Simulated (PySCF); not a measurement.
# Removing the step error of a finite difference

System: H$_{5}$AlFN (SMILES N.[F][AlH2]), singlet, at a GFN2-xTB geometry (such geometries of metal compounds can be far from the true shape). Level: PBE0/6-31+G*, polarisability (PySCF). Sums are taken with unrounded values, so a last digit can differ.

Second differences of the energy in a field along z gave a polarisability along z of 35.015 bohr³ at step 0.005 and 35.395 bohr³ at step 0.02 (atomic units).

Problem. Extrapolate to zero step.

Solution. The leading error of a symmetric difference goes as h², so A(h) = A0 + c h². Then c = (35.395 - (35.015))/(0.02² - 0.005²) = 1010 (atomic units) and A0 = 35.015 - c × 0.005² = 34.990 bohr³. The analytic value from the same program and level is 34.992 bohr³: the smaller step missed it by 0.024, the extrapolation by -0.001.
